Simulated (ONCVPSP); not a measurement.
Before and after: ONCV potential for astatine

At (Z = 85), optimised norm-conserving Vanderbilt (ONCV), made with ONCVPSP 4.0.1 (LDA (Perdew-Zunger), fully relativistic). Core [Kr] 4d10 4f14, reference 5s2 5p6 5d10 6s2 6p3 (charge +2). Waves: 5s+6s: rc 1.30 bohr, ncon 3, nbas 7, qcut 11.7 1/bohr, 2 projectors; 5p+6p: rc 1.70 bohr, ncon 4, nbas 7, qcut 10.3 1/bohr, 2 projectors; 5d: rc 1.75 bohr, ncon 4, nbas 9, qcut 7.6 1/bohr, 1 projector; f scattering state at 0.43 Ha: rc 1.60 bohr, ncon 4, nbas 7, qcut 6.1 1/bohr, 3 projectors, debl 1.7 Ha. Local part: polynomial inside 1.15 bohr (lpopt 3, dvloc0 0 Ha). Core correction: Teter function fitted to the true core (icmod 2), fcfact 0.45.

Open shells are filled in proportion to 2j + 1.

Change: local potential polynomial inside 1.15 bohr (lpopt 3, dvloc0 8.5 Ha).

Cutoffs: the cutoffs (Ha) at which the residual kinetic energy of the hardest occupied pseudo-wave falls to 1 and 0.1 mHa per electron; they do not see the model core or the augmentation charge, which bear on the density cutoff. Errors are all-electron minus pseudo energies relative to the spin-unpolarised reference configuration.

Q: Predict the effect on cutoff, ghosts and configuration errors.

A: The potential gets neither clearly harder nor softer (47 Ha and 54 Ha → 47 Ha and 54 Ha); a bound ghost appears in f, which as a rule spoils a file; the errors of the 4 common tests hardly move. In the separable form a ghost depends on how the local part lies against the semilocal potential of the channel, so the choice of the local part can create or remove one.

| quantity | base | changed |
| --- | --- | --- |
| cutoff, loose | 47 Ha | 47 Ha |
| cutoff, tight | 54 Ha | 54 Ha |
| bound ghosts | none | f5/2 |
| GHOST(+) flags under 300 eV | none | none |
| error for 5s2 5p6 5d10 6s2 6p5, meV [ΔE -30.12 eV] | -1.6 | -1.4 |
| error for 5s2 5p6 5d10 6s2 6p4, meV [ΔE -19.20 eV] | -0.7 | -0.7 |
| error for 5s2 5p6 5d10 6s2 6p2, meV [ΔE 28.23 eV] | -0.8 | -0.8 |
| error for 5s2 5p6 5d10 6s2 6p1, meV [ΔE 66.06 eV] | -5.4 | -5.5 |
| s: phases at 1.32 bohr within 0.05 rad from the reference energy up to (Ha; the scan ends near 5) | to the end of the scan | to the end of the scan |
| p3/2: phases at 1.72 bohr within 0.05 rad from the reference energy up to (Ha; the scan ends near 5) | to the end of the scan | to the end of the scan |
| p1/2: phases at 1.72 bohr within 0.05 rad from the reference energy up to (Ha; the scan ends near 5) | to the end of the scan | to the end of the scan |
| d5/2: phases at 1.77 bohr within 0.05 rad from the reference energy up to (Ha; the scan ends near 5) | 1.0 | 0.8 |
| d3/2: phases at 1.77 bohr within 0.05 rad from the reference energy up to (Ha; the scan ends near 5) | 0.5 | 0.4 |
| f7/2: phases at 1.62 bohr within 0.05 rad from the reference energy up to (Ha; the scan ends near 5) | n/a | n/a |
| f5/2: phases at 1.62 bohr within 0.05 rad from the reference energy up to (Ha; the scan ends near 5) | n/a | n/a |
| rms error of d²Exc/dni dnj with the model core, mHa | 3.81 | 3.81 |

 A true bound ghost makes a file unfit for plane-wave use even where its test errors are small: the radial tests pick states by their node count and pass the ghost by.

Timing: of two timed runs behind this, the shorter needed 9.9 s of wall time and the longer 10 s, on one thread (processor not recorded).
